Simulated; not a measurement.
Gas-phase electronic energies from the program, PBE0-D4/def2-TZVP geometries. CCSD(T)/CBS is the MP2 limit (def2-TZVPP, def2-QZVPP) plus CCSD(T) − MP2 in def2-TZVPP, frozen cores. DFT in def2-TZVPP. B3LYP here is the variant with VWN-RPA as its local correlation; programs differ in this. HSE06 is defined as in plane-wave codes. Each species was taken in one conformer, which may not be the lowest.

`Cl[SiH2]/C=C\[Si](Cl)(Cl)Cl` + `O[SiH](O)S` → `O[SiH](O)S[SiH2]Cl` + `C=C[Si](Cl)(Cl)Cl`  (ligand exchange at the Si–C bond)

Problem. Is it downhill or uphill in electronic energy at CCSD(T)/CBS, and by how much? (Best estimate.)

Solution. The program gave: Downhill: ΔE = -19.3 kcal/mol.

Problem. What do these levels give: PBE-QIDH, revPBE, PBE0, B3LYP, HSE06, CAM-B3LYP, LC-ωPBE, RPA@PBE/def2-TZVPP, MP2/def2-SVP, CCSD/def2-SVP, CCSD(T)/def2-TZVPP, SCS-MP2/def2-QZVPP? (Best estimate.)

Solution. The calculation gave: PBE-QIDH -20.3, revPBE -20.0, PBE0 -20.2, B3LYP -19.3, HSE06 -20.2, CAM-B3LYP -19.0, LC-ωPBE -19.9, RPA@PBE/def2-TZVPP -17.3, MP2/def2-SVP -18.1, CCSD/def2-SVP -17.5, CCSD(T)/def2-TZVPP -18.5, SCS-MP2/def2-QZVPP -19.4 kcal/mol.

Largest T1 diagnostic among the species: 0.011.

At CCSD(T), def2-SVP lies +2.0 kcal/mol from the extrapolated value and def2-TZVPP +0.8 kcal/mol. In def2-TZVPP, CCSD(T) changes the Hartree–Fock value by +2.1 kcal/mol (the triples alone add +0.1 kcal/mol) and MP2 changes it by +1.1 kcal/mol. From BLYP to BHLYP (50 % exact exchange), in def2-TZVPP and without D4, ΔE moves by −1.0 kcal/mol.

Wall-clock times of runs on species here (8 to 12 atoms): LC-wPBE/def2-TZVPP single point (4 runs), 2.7 to 9.5 s each on 2 to 4 threads, plus one NVIDIA H100 GPU for one of the runs; PBE0-D4/def2-TZVP vibrational analysis (3 runs), 99 s to 2.8 min each on 2 to 4 threads, plus one NVIDIA H100 GPU for one of the runs. They ran on Arm Neoverse V1 or Arm Neoverse V2 (where recorded). Some hosts and some GPUs were shared with other jobs. The program was a development build.
